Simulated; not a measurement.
```yaml
crystal:
  periodic: [false, false, false]
  atoms:
    - {symbol: B, position_ang: [0.087117, 0.403526, 0.489458]}
    - {symbol: B, position_ang: [0.398416, -0.494314, -0.070019]}
    - {symbol: C, position_ang: [0.478934, 0.448779, -0.379749]}
    - {symbol: C, position_ang: [-0.478935, -0.384666, 0.379750]}
    - {symbol: B, position_ang: [-0.473086, 0.105915, -0.419442]}
    - {symbol: H, position_ang: [0.158674, 0.857532, 1.213535]}
    - {symbol: H, position_ang: [0.987797, -1.225552, -0.148800]}
    - {symbol: H, position_ang: [0.938137, 0.879070, -0.867849]}
    - {symbol: H, position_ang: [-0.938137, -0.753485, 0.867854]}
    - {symbol: H, position_ang: [-1.005352, 0.192939, -1.039938]}
basis:
  gaussian: {orbitals: "6-31G*"}
total_charge: 1
magnetization: {spin_polarized: true, initial_magnetization: 1}
hamiltonian: {xc: {name: wB97M-V}}
scf: {lower_state_search: light}
```

```sh
$ dft run in.yaml --threads 2 --pin off --events-out ev --progress --plain --max-ram 4352MiB
```

It prints (some lines left out):

```
Functional definition: wB97M-V
969 factors; their error is unknown
230 factors; integrals over basis functions are off by at most 1.1e-6 eV
mean field evaluation 1: about -4037.4634 eV, gradient 1.1e2 eV
mean field evaluation 2: about -4038.1740 eV, gradient 1.1e2 eV
mean field evaluation 4: about -4078.3478 eV, gradient 6.7e0 eV
mean field evaluation 8: about -4078.6762 eV, gradient 8.2e-1 eV
mean field evaluation 16: about -4079.0164 eV, gradient 4.0e-3 eV
mean field evaluation 32: about -4078.1857 eV, gradient 6.4e0 eV
mean field -4079.01638064 eV, -149.9010871320 hartree, gradient 1.5e-5 eV, S^2 0.752996; 4 other end points of the search recorded, 0 dependent functions left out
reference -4079.01641082 eV, -149.9010882410 hartree; 16, 15 occupied and 69, 70 virtual orbitals, 969 factors
Total energy: -4079.01641082 eV, -149.9010882410 hartree
```

(1) What is wrong with this run?

## Answers

(1) The geometry is squeezed to about two thirds of its size. The calculation finished and met its thresholds. The result belongs to that input, not to the species as meant.

Run time: the calculation behind this (10 atoms in its input) took 42 s (wall time) on 2 threads of Arm Neoverse N1. The host was shared, and the program was a development build.
